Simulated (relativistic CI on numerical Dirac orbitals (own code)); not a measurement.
**The 5f ions of charge 1+**

Computed by Dirac-Coulomb-Breit CI, separate exchange-only KLI orbitals for each configuration, a model potential for QED, unscaled Slater integrals (own radial code, finite nucleus).

Each species is treated in one configuration, given outside its closed core, with all valence electrons in the open shell. Radial values are for the open shell of highest l, unscaled and averaged over j; ζ includes the Breit term. Labels give the leading LS character, summed over repeated terms.

```csv
Ion,Configuration,Its lowest level,LS weight (%),⟨r⟩ (bohr),⟨r²⟩ (bohr²),F² (cm⁻¹),F⁴ (cm⁻¹),ζ (cm⁻¹)
Ac+,5f²,³H4,97,3.382,17.03,26200,15820,266.9
Th+,5f³,⁴I°9/2,94,2.418,8.502,38640,23880,628.6
Pa+,5f⁴,⁵I4,94,2.032,5.804,46750,29240,940.6
U+,5f⁵,⁶H°5/2,88,1.811,4.494,52950,33380,1241
Np+,5f⁶,⁷F0,76,1.66,3.711,58120,36840,1541
Pu+,5f⁷,⁸S°7/2,90,1.547,3.183,62630,39870,1849
Am+,5f⁸,?,?,?,?,?,?,?
Cm+,5f⁹,⁶H°15/2,81,1.384,2.503,70440,45120,2497
Bk+,5f¹⁰,⁵I8,83,1.322,2.269,73940,47470,2842
Cf+,5f¹¹,⁴I°15/2,93,1.268,2.076,77230,49690,3202
Es+,5f¹²,³H6,98,1.22,1.915,80370,51790,3580
Fm+,5f¹³,²F°7/2,100,1.177,1.778,,,3975
```

Problem. Fill in the row of Am+.

Solution. Its lowest level ⁷F6; LS weight (%) 85; ⟨r⟩ (bohr) 1.458; ⟨r²⟩ (bohr²) 2.798; F² (cm⁻¹) 66700; F⁴ (cm⁻¹) 42610; ζ (cm⁻¹) 2167.

NIST ASD lists another ground level for Ac+ (1S0), Th+ (2D3/2), Pa+ (3H4), U+ (4I°9/2), Np+ (7L5), Pu+ (8F1/2), Cm+ (8S°7/2), Bk+ (7H°8), Cf+ (6I17/2), Es+ (5I°8), Fm+ (4H13/2).

At low charge ζ of a weakly bound d or f electron comes out too small.

Time and hardware: 12 timed runs behind this took 0.21 to 0.32 s of wall time each (median 0.26 s), on one thread (processor not recorded).
